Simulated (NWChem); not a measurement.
```csv
,SMILES,formula,geometry optimised at
A,[OH][Ti]([OH])([F])[F],TiH2O2F2,PBE-D3(BJ)/def2-SVP
B,[TiH3][Br],TiH3Br,PBE0/def2-SVP
C,FC1=C(F)CC1,C4H4F2,PBE0/def2-SVP
D,F[SiH]1OC(=C)O1,C2H3FO2Si,PBE-D3(BJ)/def2-SVP
```

**Question.** Rank by dipole moment, lowest first, as NWChem gives it at B3LYP/def2-SVP. Flexible species stand in one conformer each, which need not be the lowest.

**Answer.** B (0.33 D), D (1.62 D), C (1.96 D), A (3.33 D)
